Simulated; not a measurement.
Reactions of `BC(O)(F)Cl`.

Program: an electronic-structure code. Geometries: PBE0-D4/def2-TZVP. ΔE: electronic, gas phase. CBS: MP2 limit from def2 TZ/QZ plus the TZ coupled-cluster correction, frozen cores. This one scheme is used for every species. DFT in def2-TZVPP. Elements past krypton have def2 core potentials. For As, Br, I, Se outer-core shells are correlated without core-valence functions, which leaves a few kJ/mol of doubt a bond. Scalar relativity is left out up to krypton. Each species was taken in one conformer, which may not be the lowest. Close contacts that the SMILES don't draw, and that count in the energies: O···B 1.81 Å in `BC(O)(F)Cl`; Cl···B 2.10 Å in `BC(F)(Cl)[SiH2]N`.

| reaction | HF/CBS(def2) (kJ/mol) | B2PLYP (kJ/mol) | CCSD/CBS(def2) (kJ/mol) |
| --- | --- | --- | --- |
| `BC(O)(F)Cl` + `FBr` → `BBr` + `OC(F)(F)Cl` | -361 | -309 | -320 |
| `BC(O)(F)Cl` + `[SiH3]C[AsH2]` → `B[AsH]C[SiH3]` + `OC(F)Cl` | -75 | -53 | -58 |
| `BC(O)(F)Cl` + `C=CCI` → `BC(=C)CI` + `OC(F)Cl` | -82 | -53 | -56 |
| `BC(O)(F)Cl` + `C[SiH2]NCF` → `BCN[SiH2]C` + `OC(F)(F)Cl` | -59 | -24 | -30 |
| `BC(O)(F)Cl` + `FC(F)Cl` → `BC(F)F` + `OC(F)(Cl)Cl` | -9 | 18 | 14 |
| `BC(O)(F)Cl` + H₂Se → `B[SeH]` + `OC(F)Cl` | -146 | -125 | -127 |
| `BC(O)(F)Cl` + `OB[SiH2][AlH2]` → `BOB[SiH2][AlH2]` + `OC(F)Cl` | -184 | -150 | -147 |
| `BC(O)(F)Cl` + `N[SiH3]` → `BC(F)(Cl)[SiH2]N` + H₂O | -57 | -68 | -77 |
| `BC(O)(F)Cl` + `FCC(F)Br` → `BCC(F)Br` + `OC(F)(F)Cl` | -111 | -79 | -84 |
| `BC(O)(F)Cl` + HBr → `OC(F)(Cl)Br` + BH₃ | 37 | 57 | 56 |

(1) Give the CCSD(T)/CBS values in the same order. (An estimate is asked.)

Largest T1 diagnostic: 0.017, for `BOB[SiH2][AlH2]`.

## Answers

(1) Computed: -313, -56, -53, -25, 19, -124, -142, -80, -79, 58 kJ/mol.

Wall times of runs on species here (2 to 15 atoms): PBE0-D4/def2-TZVPP single point (26 runs), 0.2 to 5.5 s each on 2 to 4 threads, plus one NVIDIA H100 GPU for one of the runs; CCSD(T)/def2-TZVPP single point (26 runs), 0.3 s to 18 min each on 2 to 4 threads, plus one NVIDIA H100 GPU for 2 of the runs. They ran on various AMD EPYC, Arm Neoverse and Intel Xeon processors (where recorded). Some hosts and some GPUs were shared, so the times are rough. The program was a development build.
